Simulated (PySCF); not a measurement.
Isomers of C5H10NPSi.

All values: wB97X-D/def2-SVPD (PySCF) at GFN2-xTB geometries, gas phase, one conformer each. Core orbitals are frozen in the response; Δα² is half the sum of the squared differences of the principal polarisabilities.

(1) Rank by HOMO energy, highest first.
A. `[CH3:1][C@@:2]1([C:3]#[N:4])[CH2:5][C@@H:6]1[SiH2:7][PH2:8]` with C5–C6–Si7–P8 -145°, C6–Si7–P8–H 177° and 83°
B. `[N:1]#[C:2][C@@H:3]1[CH2:4][CH2:5][Si@H:6]([PH2:7])[CH2:8]1` with C5–Si6–P7–H 177° and 84°, C2–C3–C4–C5 -175°, C3–C4–C5–Si6 38°, C4–C5–Si6–P7 100°, C5–Si6–C8–C3 -14°
C. `[CH3:1][C@@:2]1([C:3]#[N:4])[CH2:5][C@H:6]1[SiH2:7][PH2:8]` with C5–C6–Si7–P8 128°, C6–Si7–P8–H 154° and 61°
D. `[CH3:1]/[N:2]=[CH:3]/[C:4]#[C:5][Si@@H:6]([CH3:7])[PH2:8]` with C5–Si6–P8–H 48° and -44°

(2) Rank by dipole moment, highest first.
A. `[N:1]#[C:2][CH2:3][C@@H:4]1[CH2:5][C@@H:6]1[SiH2:7][PH2:8]` with C2–C3–C4–C5 -90°, C5–C6–Si7–P8 -127°, C6–Si7–P8–H -69° and -162°
B. `[CH:1]#[C:2][Si@@:3]([NH2:4])([PH2:5])[C:6](=[CH2:7])[CH3:8]` with C2–Si3–N4–H 81° and -59°, C2–Si3–P5–H 136° and 43°, C2–Si3–C6–C7 140°
C. `[N:1]#[C:2][C@@H:3]1[CH2:4][CH2:5][Si@@H:6]([PH2:7])[CH2:8]1` with C5–Si6–P7–H -83° and -176°, C2–C3–C4–C5 -68°, C3–C4–C5–Si6 -39°, C4–C5–Si6–P7 -97°, C5–Si6–C8–C3 12°
D. `[CH3:1][C@@:2]1([C:3]#[N:4])[CH2:5][C@H:6]1[SiH2:7][PH2:8]` with C5–C6–Si7–P8 128°, C6–Si7–P8–H 154° and 61°
E. `[CH3:1]/[N:2]=[CH:3]/[C:4]#[C:5][Si@@H:6]([CH3:7])[PH2:8]` with C5–Si6–P8–H 48° and -44°
F. `[CH2:1]=[CH:2][C@@H:3]([C:4]#[N:5])[Si@H:6]([CH3:7])[PH2:8]` with C1–C2–C3–C4 145°, C2–C3–Si6–C7 180°, C3–Si6–P8–H -176° and -83°

(3) Rank by mean static polarisability, highest first.
A. `[CH:1]#[C:2][Si@@:3]([NH2:4])([PH2:5])[C:6](=[CH2:7])[CH3:8]` with C2–Si3–N4–H 81° and -59°, C2–Si3–P5–H 136° and 43°, C2–Si3–C6–C7 140°
B. `[N:1]#[C:2][C@@H:3]1[CH2:4][CH2:5][Si@@H:6]([PH2:7])[CH2:8]1` with C5–Si6–P7–H -83° and -176°, C2–C3–C4–C5 -68°, C3–C4–C5–Si6 -39°, C4–C5–Si6–P7 -97°, C5–Si6–C8–C3 12°
C. `[CH3:1][C@@:2]1([C:3]#[N:4])[CH2:5][C@H:6]1[SiH2:7][PH2:8]` with C5–C6–Si7–P8 128°, C6–Si7–P8–H 154° and 61°
D. `[CH2:1]=[CH:2][C@@H:3]([C:4]#[N:5])[Si@@H:6]([CH3:7])[PH2:8]` with C1–C2–C3–C4 147°, C2–C3–Si6–C7 -62°, C3–Si6–P8–H 77° and 170°
E. `[CH3:1]/[N:2]=[CH:3]/[C:4]#[C:5][Si@@H:6]([CH3:7])[PH2:8]` with C5–Si6–P8–H 48° and -44°

Answers

(1) D (-8.92 eV), A (-9.32 eV), C (-9.50 eV), B (-9.62 eV).

(2) A (4.61 D), D (4.10 D), F (3.72 D), C (3.35 D), E (1.53 D), B (1.21 D).

(3) E (19.46 Å³), A (17.51 Å³), D (17.01 Å³), C (16.58 Å³), B (16.28 Å³).

All values together:

```tsv
SMILES	μ (D)	HOMO (eV)	LUMO (eV)	α (Å³)	Δα (Å³)
N#C[C@@H]1CC[Si@@H](P)C1	3.35	-9.53	1.64	16.28	5.56
C=C[C@@H](C#N)[Si@H](C)P	3.72	-9.54	1.27	17.08	6.36
C=C[C@@H](C#N)[Si@@H](C)P	3.71	-9.30	1.17	17.01	5.70
C/N=C/C#C[Si@@H](C)P	1.53	-8.92	0.15	19.46	12.35
N#CC[C@@H]1C[C@@H]1[SiH2]P	4.61	-9.52	1.68	16.61	5.47
C=C(C#N)C[Si@@H](C)P	3.77	-9.41	0.26	17.10	4.02
N#C[C@@H]1CC[Si@H](P)C1	4.63	-9.62	1.53	16.52	5.62
C#C[Si@@](N)(P)C(=C)C	1.21	-8.89	1.16	17.51	3.93
C[C@@]1(C#N)C[C@@H]1[SiH2]P	3.73	-9.32	1.78	16.43	2.66
N#CC[C@@H]1C[C@H]1[SiH2]P	3.64	-9.36	1.70	16.57	3.91
C[C@@]1(C#N)C[C@H]1[SiH2]P	4.10	-9.50	1.65	16.58	3.94
```

Conformers: `[N:1]#[C:2][C@@H:3]1[CH2:4][CH2:5][Si@@H:6]([PH2:7])[CH2:8]1` with C5–Si6–P7–H -83° and -176°, C2–C3–C4–C5 -68°, C3–C4–C5–Si6 -39°, C4–C5–Si6–P7 -97°, C5–Si6–C8–C3 12°; `[CH2:1]=[CH:2][C@@H:3]([C:4]#[N:5])[Si@H:6]([CH3:7])[PH2:8]` with C1–C2–C3–C4 145°, C2–C3–Si6–C7 180°, C3–Si6–P8–H -176° and -83°; `[CH2:1]=[CH:2][C@@H:3]([C:4]#[N:5])[Si@@H:6]([CH3:7])[PH2:8]` with C1–C2–C3–C4 147°, C2–C3–Si6–C7 -62°, C3–Si6–P8–H 77° and 170°; `[CH3:1]/[N:2]=[CH:3]/[C:4]#[C:5][Si@@H:6]([CH3:7])[PH2:8]` with C5–Si6–P8–H 48° and -44°; `[N:1]#[C:2][CH2:3][C@@H:4]1[CH2:5][C@@H:6]1[SiH2:7][PH2:8]` with C2–C3–C4–C5 -90°, C5–C6–Si7–P8 -127°, C6–Si7–P8–H -69° and -162°; `[CH2:1]=[C:2]([C:3]#[N:4])[CH2:5][Si@@H:6]([CH3:7])[PH2:8]` with C1–C2–C5–Si6 93°, C2–C5–Si6–C7 -171°, C5–Si6–P8–H 85° and 178°; `[N:1]#[C:2][C@@H:3]1[CH2:4][CH2:5][Si@H:6]([PH2:7])[CH2:8]1` with C5–Si6–P7–H 177° and 84°, C2–C3–C4–C5 -175°, C3–C4–C5–Si6 38°, C4–C5–Si6–P7 100°, C5–Si6–C8–C3 -14°; `[CH:1]#[C:2][Si@@:3]([NH2:4])([PH2:5])[C:6](=[CH2:7])[CH3:8]` with C2–Si3–N4–H 81° and -59°, C2–Si3–P5–H 136° and 43°, C2–Si3–C6–C7 140°; `[CH3:1][C@@:2]1([C:3]#[N:4])[CH2:5][C@@H:6]1[SiH2:7][PH2:8]` with C5–C6–Si7–P8 -145°, C6–Si7–P8–H 177° and 83°; `[N:1]#[C:2][CH2:3][C@@H:4]1[CH2:5][C@H:6]1[SiH2:7][PH2:8]` with C2–C3–C4–C5 34°, C5–C6–Si7–P8 -166°, C6–Si7–P8–H 169° and 76°; `[CH3:1][C@@:2]1([C:3]#[N:4])[CH2:5][C@H:6]1[SiH2:7][PH2:8]` with C5–C6–Si7–P8 128°, C6–Si7–P8–H 154° and 61°.

Run times: 11 timed runs behind this (TDDFT wB97X-D/def2-SVPD; inputs of 18 atoms) took 73 s to 4.9 min of wall time each (median 3.2 min), on one thread of various Arm Neoverse and Intel Xeon processors. The hosts were shared with other jobs.
